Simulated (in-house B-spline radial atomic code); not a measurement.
# RPA and G0W0 on wB97X: neutral radon

Configuration [Xe] 4f14 5d10 6s2 6p6, mean-field start wB97X. Computed with a B-spline radial code for spherical atoms: all electrons, scalar-relativistic (spin-free one-electron X2C), finite nucleus, each spin shell either full or empty, empty states to l = 9 with an (l + 1/2)⁻⁴ tail; G0W0 by contour deformation at full frequency.

Without the two-electron picture change, the correlation of inner shells comes somewhat too large for so heavy an element.

Spin-orbit coupling, left out, splits p levels strongly here.

Command:
```bash
python run_gw.py task.json out
```
Settings (radii: box in bohr, nucleus in fm):
```
Z                        86
electrons                86
configuration            [Xe] 4f14 5d10 6s2 6p6
hamiltonian              x2c
method                   wb97x
lmax                     9
rms_radius               5.6915
spin_polarised           False
box_radius               40
intervals                72
```

Run time, properties included: 4.5 s on 1 thread of AMD EPYC 9R45 96-Core Processor (Zen 5) (shared host).

Energies (hartree):

```tsv
term	value
mean-field total	-23564.03733
Hartree-Fock functional on these orbitals	-23556.11172
direct second order	-8.4493
second-order exchange	2.0812
SOSEX correction	1.9737
```

**Question.** What is the RPA correlation energy, and what remains with SOSEX?

**Answer.** RPA gives -7.499 hartree (-2.37 eV per electron); RPA + SOSEX gives -5.5252, and the second-order doubles -6.3681 hartree (no singles). SOSEX takes back 26 % of the RPA value.

Quasi-particle levels (eV):

| level | occupied | mean field | Σx - vxc | Σc | QP weight | G0W0 |
| --- | --- | --- | --- | --- | --- | --- |
| 6p | yes | -11.150 | -0.40 | ? | ? | ? |

G0W0 = mean field + (Σx - vxc) + Σc, with Σc (partial-wave tail included) taken at the quasi-particle energy. Only the outer levels were computed. Levels of low weight are left out.

**Question.** Where does G0W0 put 6p?

**Answer.** At -12.209 eV, with Σc = -0.66 eV and a quasi-particle weight of 0.936. The tabulated removal energy is 10.748 eV (NIST, measured); the calculation leaves out spin-orbit coupling, Breit and QED terms, and what these don't explain is the method's own error.
